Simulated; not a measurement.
All-electron atom: Rn76+ in [Ne]. Calculated with a radial shooting solver on a logarithmic mesh with Libxc functionals: scalar-relativistic Kohn-Sham, LB94 model potential, spin-polarised, spherical densities, finite nucleus; Fermi nuclear charge, rms radius 5.6915 fm.

Radial electron density D(r) = 4 pi r^2 rho(r):

r (bohr),D(r) (e/bohr)
0.000803,11.11
0.000891,12.88
0.0009966,15.06
0.001106,17.39
0.001227,20.03
0.001373,23.26
0.001523,26.65
0.00169,30.45
0.001875,34.68
0.002097,39.73
0.002327,44.88
0.002582,50.49
0.002888,57.00
0.003205,63.43
0.003556,70.16
0.003977,77.64
0.004413,84.64
0.004897,91.53
0.005477,98.59
0.006078,104.6
0.006744,109.7
0.007543,114.1
0.00837,116.8
0.009287,118.0
0.01039,117.6
0.01153,115.6
0.01279,112.4
0.01431,107.9
0.01587,103.4
0.01761,99.39
0.01954,96.55
0.02186,95.65
0.02426,97.37
0.02691,101.7
0.0301,108.9
0.0334,117.0
0.03706,125.0
0.04146,131.6
0.046,134.1
0.05104,131.5
0.05709,122.5
0.06335,108.8
0.07029,91.11
0.07862,70.05
0.08724,50.95
0.0968,34.25
0.1083,20.25
0.1201,11.24
0.1333,5.608
0.1491,2.322
0.1654,0.8936
0.1836,0.2972
0.2037,0.08415
0.2278,0.01770
0.2528,0.003387
0.2805,0.0005201

D(r) has 2 maxima, at r = 0.00959, 0.0460 bohr, and minima at 0.0215 bohr, inside which lie 2.00 electrons.

Time and hardware: the calculation behind this needed 0.14 s (wall time) on one thread (processor not recorded).
